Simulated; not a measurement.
Saddle point of C2H9AlClN, singlet (C₂H₆AlCl ([CH3][Al]([CH3])[Cl]) + NH₃ → CH₅AlClN ([CH3][Al]([NH2])[Cl]) + CH₄; bonds formed: C2–H5; dative contacts that become bonds: Al1–N6; bonds broken: Al1–C2, H5–N6), PBE0-D4/def2-TZVP structure:

```
14
angstrom
Al 0.2863 -0.6113 0.1179
C 0.0937 1.3579 0.9700
C -1.4674 -1.3564 -0.2546
Cl 1.6785 -1.6717 1.3257
H 0.7673 1.0729 -0.2462
N 1.2126 0.3001 -1.2623
H -0.7703 1.9482 0.6583
H 0.8778 2.0278 1.3320
H -0.2151 0.7959 1.8656
H -1.3821 -2.3234 -0.7592
H -2.0343 -1.5239 0.6656
H -2.0667 -0.7017 -0.8944
H 2.2163 0.2149 -1.3480
H 0.8036 0.4707 -2.1706
```

Energies are electronic, without zero-point energy. Barriers and step energies count from the start structure reached by relaxing down the imaginary mode; all methods use the PBE0-D4 structures, on which another method's saddle can fall below an end. Computed with an electronic-structure code (basis: def2-TZVPP, with def2-QZVPP for the basis limit); correlated methods freeze the cores. B3LYP uses VWN-RPA correlation. Extrapolation: Hartree–Fock as exp(−7.88 √X), correlation as X^−2.97.

| method | barrier (kcal/mol) | step energy (kcal/mol) |
| --- | --- | --- |
| SPW92 | 24.58 | 7.15 |
| PBE-D4 | ? | 3.97 |
| BLYP-D4 | 31.47 | 1.09 |
| r2SCAN-D4 | 30.81 | 4.14 |
| B97M-V | 34.62 | 3.05 |
| PBE0-D4 | 32.34 | 5.22 |
| B3LYP-D4 | 33.97 | 2.25 |
| r2SCAN0-D4 | 33.40 | 4.98 |
| BHLYP-D4 | 38.17 | 3.28 |
| CAM-B3LYP-D4 | ? | 2.86 |
| wB97X-V | 35.40 | 4.14 |
| wB97M-V | 35.12 | 4.02 |
| B2PLYP | 34.95 | 2.25 |
| PBE-QIDH | 34.82 | 5.46 |
| RPA on PBE | 36.00 | 3.63 |
| HF | ? | 1.25 |
| MP2 | 34.60 | 3.92 |
| CCSD | 38.06 | 3.81 |
| CCSD(T) | 36.24 | 4.11 |

Question: Fill in the withheld barriers. (To be estimated.)

Answer: The calculation gives: CAM-B3LYP-D4 34.84; PBE-D4 28.93; HF 46.72 kcal/mol. Each is the energy of the saddle less that of the start structure, by the same method.

For comparison, the barrier by CCSD(T) at an estimated basis limit (MP2 extrapolated from triple and quadruple zeta, plus CCSD(T) − MP2 in triple zeta) is 35.70 kcal/mol.

No T1 diagnostic of these runs exceeds 0.010.

The step is the kind of exchange with an N–H group that builds nitride films in atomic layer and chemical vapour deposition.

Labels in which every atom is bracketed show which atoms are joined, not bond orders.

For scale, one of the runs: CCSD(T)/def2-TZVPP, 303 basis functions, launched by `dft run in.yaml --threads 8 --pin off --events-out ev --progress --plain --max-ram 19148MiB`. The run took 55 s on 8 CPU threads of an Intel Xeon 6975P-C (shared host), with 11 GiB of host memory at its peak.
